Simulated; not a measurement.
Reactions of `Cl[SiH2][NH][GeH2][Cl]`.

Isolated molecules relaxed with PBE0-D4/def2-TZVP; ΔE leaves out vibrations. CBS: MP2 limit from def2 TZ/QZ plus the TZ coupled-cluster correction, frozen cores. This one scheme is used for every species. Double bonds are as drawn, so ΔE can hold a change between cis and trans. DFT in def2-TZVPP. B3LYP here is the variant with VWN-RPA as its local correlation; programs differ in this. For Ge outer-core shells are correlated without core-valence functions, which leaves a few kJ/mol of doubt a bond. Scalar relativity is left out up to krypton. One conformer a species, not always the lowest.

| reaction | ωB97X-V (kcal/mol) | PBE-D4 (kcal/mol) | r2SCAN-D4 (kcal/mol) | B3LYP-D4 (kcal/mol) | CCSD(T)/CBS(def2) (kcal/mol) |
| --- | --- | --- | --- | --- | --- |
| `Cl[SiH2][NH][GeH2][Cl]` + `[BH2][GeH2][Cl]` → `[Cl][GeH2][GeH2][Cl]` + `BN[SiH2]Cl` | -34.7 | -38.0 | -36.6 | -37.2 | -34.4 |
| `Cl[SiH2][NH][GeH2][Cl]` + `O[Si](O)(Cl)[SiH](F)Cl` → `F[SiH](Cl)[GeH2][Cl]` + `O[Si](O)(Cl)N[SiH2]Cl` | -17.5 | -16.7 | -18.7 | -18.0 | -18.0 |
| `Cl[SiH2][NH][GeH2][Cl]` + `[SiH3]C[SiH](Cl)Cl` → `[SiH3]C[SiH2]Cl` + `[Cl][GeH2][NH][SiH](Cl)Cl` | 0.5 | 0.6 | 0.4 | 0.4 | 0.5 |
| `Cl[SiH2][NH][GeH2][Cl]` + `C/C=N/C` → `C/C=N\[SiH2]Cl` + `C[NH][GeH2][Cl]` | 10.6 | 9.1 | 10.0 | 9.5 | 11.2 |
| `Cl[SiH2][NH][GeH2][Cl]` + `BN` → `BN[SiH2]Cl` + `[NH2][GeH2][Cl]` | 4.4 | 4.5 | 4.3 | 4.8 | 4.5 |
| `Cl[SiH2][NH][GeH2][Cl]` + `BCC(C)=O` → `B[CH2][GeH2][Cl]` + `CC(=O)N[SiH2]Cl` | -7.7 | -9.8 | -9.4 | -7.6 | -7.1 |
| `Cl[SiH2][NH][GeH2][Cl]` + `NCF` → `FCN[SiH2]Cl` + `[NH2][GeH2][Cl]` | 3.5 | 3.2 | 3.4 | 3.7 | 4.0 |
| `Cl[SiH2][NH][GeH2][Cl]` + `CSC` → `C[S][GeH2][Cl]` + `CN[SiH2]Cl` | 0.7 | -1.4 | -0.1 | -0.4 | 1.4 |
| `Cl[SiH2][NH][GeH2][Cl]` + `CB(O)S` → `OB(S)[SiH2]Cl` + `C[NH][GeH2][Cl]` | 41.1 | 37.2 | 41.7 | 40.7 | 42.6 |
| `Cl[SiH2][NH][GeH2][Cl]` + `C[SiH](F)N=C=O` → `Cl[SiH2][NH][GeH3]` + `C[Si](F)(Cl)N=C=O` | -5.6 | -6.0 | -6.4 | -5.5 | -6.0 |

Largest T1 diagnostic: 0.014, for `C[SiH](F)N=C=O`.

Wall times of runs on species here (6 to 12 atoms): PBE-D4/def2-TZVPP single point (28 runs), 0.7 to 6.5 s each on 2 to 4 threads, plus one NVIDIA H100 GPU for 6 of the runs; PBE0-D4/def2-TZVP vibrational analysis (21 runs), 9 s to 11 min each on 2 to 4 threads, plus one NVIDIA H100 GPU for one of the runs. They ran on various AMD EPYC, Arm Neoverse and Intel Xeon processors (where recorded). Some hosts and some GPUs were shared with other jobs. The program was a development build.
